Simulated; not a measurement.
Vertical ionisation energy (eV) of eight silicon and germanium compounds: PBE beside CAM-B3LYP, computed with an electronic-structure code for isolated molecules in the bases named; differences from unrounded values. The eight are the first of their class met in an unordered collection, after screening for sound electronic states; none was chosen by its value. Functionals give these values as differences of separate SCF runs (ΔSCF), EOM-CCSD as a root; each molecule has one DFT geometry for both levels.

| molecule | basis | CAM-B3LYP | PBE | difference |
|---|---|---|---|---|
| C3H6OSi, SMILES O=C1CC[SiH2]1 | def2-SVPD | 8.94 | 8.68 | -0.26 |
| C₃H₇FSi, SMILES FC1C[SiH2]C1 | def2-SVPD | 10.76 | 10.14 | -0.62 |
| C3H7NSi, SMILES [SiH3]N1CC=C1 | def2-SVPD | 7.99 | 7.89 | -0.09 |
| Ge(OMe)(SiH3) (CH6GeOSi), SMILES C[O][Ge][SiH3] (connectivity only; charge and spin as stated), neutral, multiplicity 1 | def2-SVPD | 8.34 | 8.17 | -0.17 |
| C₂H₈N₂Si₂, SMILES [SiH3][C@H]1[Si@@H](C=N1)N | def2-SVPD | 8.94 | 8.60 | -0.34 |
| C3H7ClOSi, SMILES [Si@H](C)(O)C(=C)Cl | def2-SVPD | 9.75 | 9.35 | -0.40 |
| ClFH3NOSi, SMILES Cl[Si@](O)(F)N | def2-TZVPD | 10.83 | 10.22 | -0.61 |
| B(Me)2(SiH3) (C2H9BSi), SMILES CB(C)[SiH3] | def2-SVPD | 9.76 | 9.37 | -0.40 |

PBE lies below CAM-B3LYP in 8 and above it in 0 of the eight; the mean signed difference is -0.36 and the largest -0.62 eV.
